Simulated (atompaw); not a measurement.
How hard is this Tm PAW (atompaw) potential?

| Quantity | Value |
| --- | --- |
| Element | thulium |
| Generator | atompaw 4.2.0.5 |
| Type | PAW |
| Functional | PBE |
| Relativity | scalar-relativistic |
| Frozen core | [Kr] 4d10 4f12 |
| Valence charge | 11 |
| Reference configuration | 5s2 5p6 5d1 6s2 6p0 |
| Partial waves | 5s (bound): rc 2.00 bohr; 6s (bound): rc 3.00 bohr; 5p (bound): rc 1.65 bohr; 6p (bound, empty): rc 3.00 bohr; 5d (bound): rc 3.00 bohr; 5d channel at 4.6 Ry: rc 3.00 bohr; 5f channel at 0.05 Ry: rc 2.70 bohr; 5f channel at 0.7 Ry: rc 2.70 bohr |
| Local potential | bessel scheme, radius 2.40 bohr |
| Core correction | smooth core density matched at 2.50 bohr |
| Augmentation charge | sinc compensation charge, radius 2.95 bohr; PAW radius 3.00 bohr; waves and projectors: modrrkj vanderbiltortho |

The pseudo-atom Hamiltonian at the reference potential is diagonalised in spherical Bessel functions j_l(qr) that vanish at 20 bohr, with q² up to the cutoff. All-electron valence levels (Ry): 5s -4.2381, 6s -0.3302, 5p -2.2334, 6p -0.0982, 5d -0.1450.

**Question.** How do the lowest levels (Ry) of each channel move with the cutoff, and are there ghosts?

**Answer.**

```tsv
cutoff (Ry)	s #1	s #2	p #1	p #2	p #3	d #1	d #2	f #1	f #2	Σ f·Δε (mRy)
8	-4.2071	-0.3296	-1.0855	-0.0882	0.0463	-0.1436	0.0505	0.0973	0.2104	6952.2
10	-4.2329	-0.3301	-1.8508	-0.0974	0.0442	-0.1446	0.0504	0.0973	0.2104	2306.4
12	-4.2365	-0.3301	-2.1169	-0.0981	0.0441	-0.1447	0.0503	0.0973	0.2104	702.6
15	-4.2366	-0.3301	-2.2162	-0.0981	0.0441	-0.1448	0.0503	0.0973	0.2104	106.6
18	-4.2373	-0.3301	-2.2294	-0.0982	0.0441	-0.1450	0.0503	0.0973	0.2103	25.7
21	-4.2378	-0.3301	-2.2325	-0.0982	0.0441	-0.1450	0.0503	-0.2391	0.0973	6.0
25	-4.2380	-0.3302	-2.2330	-0.0982	0.0441	-0.1450	0.0503	-0.4544	0.0973	3.1
30	-4.2380	-0.3302	-2.2331	-0.0982	0.0441	-0.1450	0.0503	-0.4607	0.0973	2.3
35	-4.2380	-0.3302	-2.2333	-0.0982	0.0441	-0.1450	0.0503	-0.4785	0.0973	0.9
40	-4.2381	-0.3302	-2.2334	-0.0982	0.0441	-0.1450	0.0503	-0.4846	0.0973	0.3
45	-4.2381	-0.3302	-2.2334	-0.0982	0.0441	-0.1450	0.0503	-0.4853	0.0973	0.1
400	-4.2381	-0.3302	-2.2334	-0.0982	0.0441	-0.1450	0.0503	-0.4890	0.0973	0.0
```

Result: ghost state, extra bound levels that the all-electron valence spectrum of the same l lacks: f at -6.7 eV (a true bound ghost makes a file unfit for plane-wave use); 10 mRy is reached at 21 Ry and 1 mRy at 35 Ry.

The atompaw run behind this took 57 s of wall time on one thread (processor not recorded).
